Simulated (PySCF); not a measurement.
Geometry:
| atom | x (Å) | y (Å) | z (Å) |
| --- | --- | --- | --- |
| In1 | 0.078 | 0.027 | -2.046 |
| N2 | -0.004 | -0.005 | 0.237 |
| C3 | 0.632 | 1.225 | 0.719 |
| C4 | -1.418 | -0.061 | 0.625 |
| C5 | 0.719 | -1.197 | 0.694 |
| H6 | 0.618 | 1.265 | 1.822 |
| H7 | 0.095 | 2.094 | 0.313 |
| H8 | 1.672 | 1.258 | 0.365 |
| H9 | -1.939 | 0.820 | 0.223 |
| H10 | -1.876 | -0.964 | 0.198 |
| H11 | -1.520 | -0.079 | 1.724 |
| H12 | 0.241 | -2.093 | 0.273 |
| H13 | 1.757 | -1.151 | 0.336 |
| H14 | 0.710 | -1.260 | 1.796 |
| Cl15 | 2.414 | 0.091 | -2.339 |
| Cl16 | -1.128 | 2.009 | -2.427 |
| Cl17 | -1.082 | -1.980 | -2.451 |

- geometry from PBE0-D3(BJ)/def2-SVP
- shieldings: GIAO PBE0/pcSseg-1 (def2-TZVP on In)
- code: PySCF
- rapidly exchanging positions averaged, scalar relativity only through the core potential, one conformer, no solvent

Shifts are taken against calculated references (same method and geometry level): TMS for 13C (σ = 184.41 ppm), 1H (σ = 31.27 ppm); NH3 for 15N (σ = 265.67 ppm); 35Cl (σ = 943.27 ppm) vs HCl.

```json
{"atoms": "N2", "nucleus": "15N", "count": "1", "δ (ppm)": "?"}
{"atoms": "H6/H7/H8/H9/H10/H11/H12/H13/H14", "nucleus": "1H", "count": "9", "δ (ppm)": "2.54"}
{"atoms": "Cl15/Cl16/Cl17", "nucleus": "35Cl", "count": "3", "δ (ppm)": "?"}
{"atoms": "C3/C4/C5", "nucleus": "13C", "count": "3", "δ (ppm)": "46.1"}
```

Q: Estimate the values marked ?.

A: 
- N2: 51.8 ppm, nitrogen bonded to 3 C, In
- Cl15/Cl16/Cl17: -49 ppm, chlorine bonded to In

In is described by an effective core potential, so it has no shielding of its own here; spin–orbit effects on the atoms bonded to it, which can be large, are absent, and the values of these neighbours are rough. Shifts are as computed, not scaled to solution data. Of 1211 compounds with measured shifts, 218 miss one by over three times the rms of a fit or turn the order of signals round; such compounds aren't used in these exercises. Experimental scales use liquid or dissolved standards, which lie at an offset from isolated NH3 (liquid NH3: subtract about 20 ppm).

The PBE0/pcSseg-1 In:def2-TZVP NMR shielding run behind this (17 atoms in its input) took 70 s (wall time) on one thread of Arm Neoverse V1, with a peak memory of 1.4 GiB. The host was shared with other jobs.
